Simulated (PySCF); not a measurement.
Geometry (Å), X unknown:
```
atom      x      y      z
  X1   0.00   0.00   0.00
  C2   0.12  -0.08   2.21
  H3  -0.47   0.73   2.68
  H4   1.17   0.03   2.55
  H5  -0.26  -1.04   2.60
  C6   2.04   0.01  -0.85
  H7   2.20  -0.86  -1.52
  H8   2.81  -0.04  -0.05
  H9   2.23   0.92  -1.43
 C10  -1.07   1.84  -0.61
 H11  -0.41   2.52  -1.19
 H12  -1.44   2.41   0.27
 H13  -1.94   1.62  -1.25
 C14  -1.10  -1.78  -0.74
 H15  -1.43  -2.42   0.10
 H16  -0.47  -2.39  -1.41
 H17  -2.00  -1.48  -1.30
```

Total charge 0, multiplicity 1, PBE0-D3(BJ)/def2-SVP geometry.

GIAO shieldings of the other atoms, PBE0, x2c-TZVPall-2c with free s on X and pcSseg-1 elsewhere, two-component X2C with screened spin–orbit coupling, gas phase (PySCF).

```tsv
atoms	spin-free (ppm)	with spin–orbit (ppm)
C2/C6/C10/C14	139.7	129.8
H3/H4/H5/H7/H8/H9/H11/H12/H13/H15/H16/H17	30.23	30.33
```

The difference holds spin–orbit coupling.

Problem. What is X, and roughly what is its own shielding with spin–orbit coupling?

Solution. X is zirconium (Zr); σ = -626 ppm at X1. The compound is `[CH3][Zr]([CH3])([CH3])[CH3]`, C$_{4}$H$_{12}$Zr.

Of two timed runs behind this (inputs of 17 atoms), the shorter took 53 s of wall time and the longer 4 min, on one thread of Arm Neoverse V2. The hosts were shared with other jobs, which can slow a run.
